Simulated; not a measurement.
All-electron atom: Po in [Xe] 4f14 5d9 6s2 6p4 7p1 (not the ground configuration). Calculated with a radial shooting solver on a logarithmic mesh with Libxc functionals: scalar-relativistic Kohn-Sham, SCAN, spin-polarised, spherical densities, finite nucleus; open shells are filled with parallel spins first (spin-orbit coupling, left out, can overturn this in heavy ions); meta-GGA in the generalised Kohn-Sham scheme; Fermi nuclear charge, rms radius 5.5628 fm.

Local quantities along the radius. ELF = 1/(1 + alpha^2) is the electron localisation function; alpha = (tau - tau_W)/tau_unif compares the Pauli kinetic energy density with that of the uniform gas (summed over spins); -r V(r) is the screened charge that the Kohn-Sham potential of spin up presents (atomic units); r v_xc is r times the local exchange-correlation potential of spin up (hartree bohr, multiplicative part alone). tau is taken from the large components.

r (bohr)	ELF	alpha	-r V(r)	r v_xc
0.0007058	1.000	0.02036	83.67	-0.1336
0.0009955	1.000	0.02218	83.50	-0.1590
0.001393	0.999	0.02510	83.28	-0.1929
0.001965	0.999	0.03004	82.96	-0.2382
0.00275	0.999	0.03835	82.52	-0.2940
0.003879	0.997	0.05404	81.90	-0.3628
0.005471	0.993	0.08615	81.05	-0.4422
0.007656	0.976	0.1580	79.93	-0.5300
0.0108	0.892	0.3488	78.44	-0.6571
0.01511	0.600	0.8167	75.69	0.03858
0.02132	0.338	1.399	73.69	-0.6732
0.02983	0.474	1.053	70.26	-0.6693
0.04208	0.727	0.6134	66.26	-1.055
0.05888	0.646	0.7397	61.11	-1.039
0.08306	0.351	1.361	54.99	-1.094
0.1162	0.589	0.8360	48.44	-1.551
0.1639	0.667	0.7070	40.66	-1.527
0.2294	0.290	1.566	32.67	-1.291
0.3236	0.655	0.7262	25.09	-1.847
0.4565	0.617	0.7884	17.55	-1.335
0.6388	0.324	1.443	12.46	-1.432
0.901	0.648	0.7377	8.415	-1.602
1.261	0.459	1.085	5.296	-1.324
1.779	0.406	1.210	3.039	-0.8795
2.489	0.678	0.6889	2.281	-1.164
3.511	0.416	1.185	2.555	-1.934
4.912	0.014	8.524	0.9113	-0.5285
6.929	0.335	1.409	1.029	-0.8446
9.697	0.452	1.101	0.8227	-0.7722
13.68	0.148	2.397	0.2464	-0.2413
19.14	0.005	14.50	0.1655	-0.1654

On this mesh the ELF has minima near r = 0.021, 0.083, 0.23, 0.64, 1.5, 4.9 bohr, which separate the shells, and maxima near 0.050 (0.74), 0.14 (0.71), 0.38 (0.72), 0.90 (0.65), 2.5 (0.68), 8.2 (0.46).

Run time: the calculation behind this needed 0.41 s of wall time on one thread (processor not recorded).
